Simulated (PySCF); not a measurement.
PySCF was given this input:
```python
from pyscf import gto, scf, dft
from pyscf.prop import polarizability

mol = gto.M(
    atom='''
B    -0.56584048    0.64291002   -0.39835095
F    -1.70676336    0.28414424   -0.97903305
O    -0.17925617    1.91282759   -0.35599184
H    -0.74222450    2.57759269   -0.75569796
Se    0.55283671   -0.70187297    0.39911036
H     1.56989825    0.21161924    0.83693272
''',
    basis='6-31g',
    verbose=4,
)

mf = dft.RKS(mol)
mf.xc = 'b3lyp'
mf.kernel()
alpha = mf.Polarizability().polarizability()[2, 2]
print('alpha_zz =', alpha)
```

Question: What does this run give for the polarisability along z, Mulliken (on the basis functions themselves) charges in atom order, nuclear repulsion energy?

Answer: 
- polarisability along z = 26.5 bohr³
- Mulliken (on the basis functions themselves) charges in atom order = B1 0.43, F2 -0.30, O3 -0.57, H4 0.39, Se5 0.03, H6 0.01
- nuclear repulsion energy = 234.5587 Eh
